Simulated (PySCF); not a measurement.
## SMILES [H][Hg][H], H2Hg: shieldings with and without spin–orbit coupling

Bonds (- single, = double, # triple, : aromatic): none between heavy atoms. Hg1 carries H2, H3.

Method: GIAO shieldings at PBE0/pcJ-1 (dyall-v2z on Hg), isolated molecule, finite nuclei, structure from PBE0-D3(BJ)/def2-SVP; PySCF integrals, density fitting.

Equivalent atoms are averaged.

Isotropic shieldings, Schrödinger Hamiltonian:
```csv
atoms,σ (ppm)
Hg1,6890
H2/H3,28.27
```

**Question.** Give the shieldings of the two-component calculation and the changes.

**Answer.** 
```tsv
atoms	place against the nearest atom past Zn	scalar change	spin change	σ, full (ppm)
Hg1	itself	+149	+4853	11892
H2/H3	bonded	-1.00	-16.39	10.89
```

Scalar change: spin-free X2C less non-relativistic. Spin change: spin–orbit X2C less spin-free X2C; at a heavy nucleus it also holds the spin-dependent field terms, which shield all compounds of the element alike (a few ppm at F already). At H2/H3 (bonded): deshielded by 16.39 ppm, so its chemical shift rises against a spin-free estimate.

**Question.** How much does spin–orbit coupling lower the total energy, and what happens to the HOMO–LUMO gap?

**Answer.** With screened-nuclear spin–orbit coupling the energy falls by 564.5 eV, nearly all of it in the cores of the heavy atoms; the gap goes from 7.34 to 7.17 eV.

Timing: 3 timed runs behind this (PBE0/pcJ-1 Hg:dyall-v2z NMR shielding; inputs of 3 atoms) needed 11 to 35 s of wall time each, on one thread of AMD EPYC 9R45. The hosts were shared with other jobs.
